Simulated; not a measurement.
Problem. Spin polarisation of the 4f10 shell in the dysprosium ion Dy+. Start: [Xe] 4f(up 5, down 5) 6s(up 0.5, down 0.5); electrons of 4f are moved from spin down to spin up, other shells keep equal spins. All-electron calculation, scalar-relativistic Kohn-Sham, PBEsol, spin-polarised, spherical densities, finite nucleus; Fermi nuclear charge, rms radius of each element as measured or else 0.836 A^(1/3) + 0.57 fm. Program: a radial shooting solver on a logarithmic mesh with Libxc functionals. Estimate the energy gained and the exchange splitting at a moment of 4 Bohr magnetons.

Solution. At moment 4 the spin-polarisation energy is -2.898 eV and the 4f exchange splitting 2.893 eV, that is 0.723 eV per Bohr magneton; E = -I m^2/4 would give I = 0.725 eV.

Run times: of two timed runs behind this, the shorter took 0.41 s of wall time and the longer 0.42 s, on one thread (processor not recorded).
